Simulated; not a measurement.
One change: `FC1=C[SiH2]O1` becomes `NC1=C[SiH2]O1`.

PBE0-D4/def2-TZVP geometries, multiplicity 1. Each molecule was computed in one conformer, which needn't be the lowest.

```
                                        property  `FC1=C[SiH2]O1`
  size of the dipole moment (PBE/def2-TZVPP) / D             1.74
              HOMO energy (PBE0/def2-TZVPP) / eV            -7.18
            HOMO–LUMO gap (PBE0/def2-TZVPP) / eV             6.72
  zero-point energy (PBE0-D4/def2-TZVP) / kJ/mol            120.0
              LUMO energy (PBE0/def2-TZVPP) / eV            -0.46
size of the dipole moment (B3LYP/def2-TZVPP) / D             2.00
```

Task: Give the same properties after the change, and the shifts. (Estimate.)

Result: Computed: 
```json
{"property": "size of the dipole moment (PBE/def2-TZVPP) / D", "`NC1=C[SiH2]O1`": "2.12", "shift": "0.38"}
{"property": "HOMO energy (PBE0/def2-TZVPP) / eV", "`NC1=C[SiH2]O1`": "-6.09", "shift": "1.09"}
{"property": "HOMO–LUMO gap (PBE0/def2-TZVPP) / eV", "`NC1=C[SiH2]O1`": "6.15", "shift": "-0.57"}
{"property": "zero-point energy (PBE0-D4/def2-TZVP) / kJ/mol", "`NC1=C[SiH2]O1`": "184.5", "shift": "64.5"}
{"property": "LUMO energy (PBE0/def2-TZVPP) / eV", "`NC1=C[SiH2]O1`": "0.05", "shift": "0.51"}
{"property": "size of the dipole moment (B3LYP/def2-TZVPP) / D", "`NC1=C[SiH2]O1`": "2.04", "shift": "0.04"}
```

With PBE0 the HOMO rises by 1.09 eV and the LUMO rises by 0.51 eV, so the gap narrows by about 0.58 eV. PBE moves the HOMO by 1.00 eV and ωB97M-V by 1.13 eV. The zero-point energy changes by 64.5 kJ/mol with +6 modes. Dipoles are sizes alone; their direction can turn.

B3LYP here is the variant with VWN-RPA as its local correlation; programs differ in this.

Positive LUMOs are unbound, so they and the gaps depend on the basis.

Wall times of runs on species here (8 to 10 atoms): PBE0-D4/def2-TZVPP single point (2 runs), 2.9 to 3.1 s each; B97M-V/def2-TZVPP single point (2 runs), 5.5 to 10 s each; wB97M-V/def2-TZVPP single point (2 runs), 8.5 to 13 s each; PBE0-D4/def2-TZVP relaxation (2 runs), 22 to 31 s each; PBE0-D4/def2-TZVP vibrational analysis (2 runs), 2.2 to 2.3 min each. They ran on 2 to 4 threads of Arm Neoverse V2 or virtual AMD Turin. The hosts were shared, so the times are rough. The program was a development build.
